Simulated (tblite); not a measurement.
Species: C₅H₉OSi (doublet state).
SMILES with atom numbers: `[OH:1][CH2:2][C@H:3]1[CH:4]=[CH:5][CH:6][SiH2:7]1` (hydrogens: H8 on O1; H9, H10 on C2; H11 on C3; H12 on C4; H13 on C5; H14 on C6; H15, H16 on Si7)

Computed geometry: GFN2-xTB, gas phase. This method treats the open shell by occupation alone, without spin polarisation.

Give the optimised bond lengths and angles.

| bond | length (bohr) |
| --- | --- |
| O1–C2 | 2.658 |
| C2–C3 | 2.903 |
| C3–C4 | 2.817 |
| C4=C5 | 2.591 |
| C5–C6 | 2.625 |
| C6–Si7 | 3.516 |
| C3–Si7 | 3.633 |
| O1–H8 | 1.820 |
| C2–H9 | 2.064 |
| C2–H10 | 2.078 |
| C3–H11 | 2.069 |
| C4–H12 | 2.043 |
| C5–H13 | 2.044 |
| C6–H14 | 2.035 |
| Si7–H15 | 2.772 |
| Si7–H16 | 2.773 |

A selection of angles:
| angle | degrees |
| --- | --- |
| C2–O1–H8 | 108.6 |
| O1–C2–C3 | 113.9 |
| O1–C2–H9 | 105.1 |
| O1–C2–H10 | 110.5 |
| C3–C2–H9 | 109.6 |
| C3–C2–H10 | 109.2 |
| H9–C2–H10 | 108.4 |
| C2–C3–C4 | 111.3 |
| C2–C3–Si7 | 112.7 |
| C2–C3–H11 | 106.3 |
| C4–C3–Si7 | 104.5 |
| C4–C3–H11 | 109.0 |
| Si7–C3–H11 | 113.0 |
| C3–C4–C5 | 117.3 |
| C3–C4–H12 | 120.7 |
| C5–C4–H12 | 122.0 |
| C4–C5–C6 | 117.1 |
| C4–C5–H13 | 121.0 |
| C6–C5–H13 | 121.8 |
| C5–C6–Si7 | 110.3 |
| C5–C6–H14 | 121.0 |
| Si7–C6–H14 | 128.8 |
| C6–Si7–H15 | 115.3 |
| C6–Si7–H16 | 115.9 |
| C3–Si7–C6 | 90.7 |
| C3–Si7–H15 | 112.2 |
| C3–Si7–H16 | 111.4 |
| H15–Si7–H16 | 110.0 |

Dihedral angles: O1–C2–C3–C4 68° (synclinal); C2–C3–C4–C5 118° (anticlinal); C3–C4–C5–C6 2° (synperiplanar); C4–C5–C6–Si7 1° (synperiplanar); C5–C6–Si7–C3 -2° (synperiplanar); C2–C3–Si7–C6 -118° (anticlinal); H8–O1–C2–C3 -61° (synclinal).

Si7 (silicon bonded to 2 C and 2 H) has angles from 90.7° to 115.9°. The C–C distances run from 1.371 Å (C4=C5, drawn double in one of several resonance forms) to 1.536 Å (C2–C3, drawn single), a spread of 0.165 Å. O1 (oxygen bonded to C and H) is bent (angle 108.6°). C5 (carbon bonded to 2 C and H) is planar (angles 121.8°, 121.0° and 117.1°, sum 360.0°, 0.00 Å off the plane of its three neighbours). Of the pairs four or more bonds apart, C4···H8 is among the closest relative to their van der Waals radii: 2.71 Å, 93 % of the sum of Bondi's values. The 5-membered ring C3–C4–C5–C6–Si7 has internal angles of 90.7° to 117.3°; it is almost planar, 0.02 Å rms from its mean plane, widest ring torsion 4°. C6 (carbon bonded to C, Si and H) is planar (angles 128.8°, 121.0° and 110.3°, sum 360.0°, 0.00 Å off the plane of its three neighbours).

Point group: C1 (no symmetry element, even within 0.4 Å). Its GFN2-xTB frequencies are all real (lowest 44 cm⁻¹). Torsions: H–O1–C2–C3 -61°, O1–C2–C3–C4 68°.

The run took 0.75 s on an Arm Neoverse V1 with one thread (shared host). This is the geometry optimisation.

One conformer stands for the species.
